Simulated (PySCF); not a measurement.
# The 44-electron isoelectronic series, spin-free X2C

Calculated with PySCF 2.14 from differences of total energies of unrestricted determinants, without spin-orbit coupling. Each ion has its own even-tempered basis scaled to its charge (18s14p8d4f3g for the first); frozen: [Ar] 3d10. Ionisation energies in eV.

| ion | configuration | UHF | MP2 (outer shells) | LDA | PBE | PBE0 | r2SCAN | NIST (with spin-orbit, Breit and QED) |
| --- | --- | --- | --- | --- | --- | --- | --- | --- |
| No⁵⁸⁺ | [Kr] 4d8 (3F) | 3828.2 | 3828.6 | 3830.1 | 3830.2 | 3830.3 | 3830.8 | 3790 ± 6 (t) |
| Lr⁵⁹⁺ | [Kr] 4d8 (3F) | 3946.6 | 3947.0 | 3948.5 | 3948.6 | 3948.7 | 3949.2 | 3906 ± 7 (t) |
| Rf⁶⁰⁺ | [Kr] 4d8 (3F) | 4066.8 | 4067.2 | 4068.8 | 4068.9 | 4069.0 | 4069.5 | 4025 ± 10 (t) |
| Db⁶¹⁺ | [Kr] 4d8 (3F) | 4189.9 | 4190.3 | 4191.8 | 4191.9 | 4192.0 | 4192.5 | 4145 ± 12 (t) |
| Sg⁶²⁺ | [Kr] 4d8 (3F) | 4313.8 | 4314.2 | 4315.7 | 4315.8 | 4315.9 | 4316.4 | 4267 ± 15 (t) |
| Bh⁶³⁺ | [Kr] 4d8 (3F) | 4440.5 | 4440.9 | 4442.5 | 4442.6 | 4442.7 | 4443.2 | 4390 ± 19 (t) |
| Hs⁶⁴⁺ | [Kr] 4d8 (3F) | 4568.0 | 4568.5 | 4570.0 | 4570.1 | 4570.2 | 4570.8 | 4516 ± 24 (t) |
| Mt⁶⁵⁺ | [Kr] 4d8 (3F) | 4697.4 | 4697.9 | 4699.4 | 4699.5 | 4699.6 | 4700.2 | 4640 ± 30 (t) |
| Ds⁶⁶⁺ | [Kr] 4d8 (3F) | 4829.7 | 4830.1 | 4831.6 | 4831.8 | 4831.8 | 4832.4 | 4770 ± 40 (t) |

Each ion has its own basis, which adds noise of up to about 0.1 % along the series.

NIST values marked (s) are semi-empirical, (t) theoretical. Open shells are high-spin determinants of the terms that Hund's rules give; for the heavier ions, far from LS coupling, these are not the ground levels.

Spin-orbit coupling of the open shells is absent from the calculated values and included in NIST's; it grows fast with Z.
